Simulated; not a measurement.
Consider the substitution at a C–B bond: `CBC=[Se]` + H₂Te → `[Se]=C[TeH]` + `BC`.

Isolated molecules relaxed with PBE0-D4/def2-TZVP; ΔE leaves out vibrations. CCSD(T)/CBS adds triple-zeta CCSD(T) − MP2 to the extrapolated MP2 energy (def2 sets, frozen cores). This one scheme is used for every species. DFT in def2-TZVPP. B3LYP here is the variant with VWN-RPA as its local correlation; programs differ in this. def2 core potentials past Kr. For Se, Te outer-core shells are correlated without core-valence functions, which leaves a few kJ/mol of doubt a bond. Scalar relativity is left out up to krypton. One conformer a species, not always the lowest.

Problem. Is it downhill or uphill in electronic energy at CCSD(T)/CBS, and by how much? (An estimate is asked.)

Solution. The calculation gave: Uphill: ΔE = +37.1 kJ/mol.

Problem. What do these levels give: revPBE-D4, r2SCANh-D4, r2SCAN0-D4, BHLYP-D4, CAM-B3LYP-D4, revPBE, BLYP, PBE0, B3LYP, CCSD/def2-SVP, SCS-MP2/def2-TZVPP, MP2/CBS(def2)? (Best estimate.)

Solution. The program gave: revPBE-D4 38.0, r2SCANh-D4 41.1, r2SCAN0-D4 42.9, BHLYP-D4 37.1, CAM-B3LYP-D4 41.6, revPBE 34.7, BLYP 31.6, PBE0 41.9, B3LYP 35.4, CCSD/def2-SVP 55.2, SCS-MP2/def2-TZVPP 30.2, MP2/CBS(def2) 26.7 kJ/mol.

Largest T1 diagnostic among the species: 0.018.

At CCSD(T), def2-SVP lies +18.5 kJ/mol from the extrapolated value and def2-TZVPP +4.8 kJ/mol. From r2SCAN to r2SCAN0 (25 % exact exchange), in def2-TZVPP and without D4, ΔE moves by +3.0 kJ/mol. Leaving LDA and LC-ωPBE aside and taking each functional with its dispersion term where it has one, the values, not all of them listed here, spread over 12.5 kJ/mol, from BLYP-D4 to ωB97M-V. LDA lies +13.5 kJ/mol from PBE without D4.

Wall-clock times of runs on species here (3 to 9 atoms): revPBE-D4/def2-TZVPP single point (4 runs), 0.3 to 3 s each; BHLYP-D4/def2-TZVPP single point (4 runs), 0.3 to 4.4 s each; r2SCANh-D4/def2-TZVPP single point (4 runs), 0.5 to 7.5 s each; PBE0-D4/def2-TZVP vibrational analysis (4 runs), 1.5 s to 3.2 min each. They ran on 2 threads of Arm Neoverse V1 or Arm Neoverse V2 (where recorded). Some hosts were shared, so the times are rough. The program was a development build.
